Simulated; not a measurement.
Kinetic energies: the exact non-interacting value of the Kohn-Sham orbitals and orbital-free approximations, as 100 (|E| - |E exact|)/|E exact|, negative where the magnitude is too small. Species: Zn [Ar] 3d10 4s2; Rb4+ [Ar] 3d10 4s2 4p3; Ra+ [Rn] 7s1. Calculated with a radial shooting solver on a logarithmic mesh with Libxc functionals: non-relativistic Kohn-Sham, LDA (Slater exchange, Perdew-Wang correlation), spin-polarised, spherical densities, point nucleus. Every spin shell is full or empty, so the densities are truly spherical. Functionals are evaluated on that one density, not self-consistently.

functional	Zn	Rb4+	Ra+
exact (hartree)	1774.69	2929.53	23081.7
Thomas-Fermi	-6.36	-5.83	-4.46
von Weizsacker	-50.73	-54.01	-65.74
TF + vW	+42.91	+40.16	+29.80
TF + vW/9	-0.89	-0.72	-0.66
TF + vW/5	+3.49	+3.36	+2.39
LC94	-0.12	+0.03	+0.04
revAPBEK	+0.21	+0.32	+0.19
Perdew 92	-0.87	-0.71	-0.65
Thakkar	-0.57	-0.49	-0.79
LKT	+23.27	+21.59	+15.35
DePristo-Kress	-0.21	-0.09	-0.19
Ernzerhof	-0.50	-0.38	-0.46

Timing: 3 timed runs behind this took 0.19 to 0.36 s of wall time each, on one thread (processor not recorded).
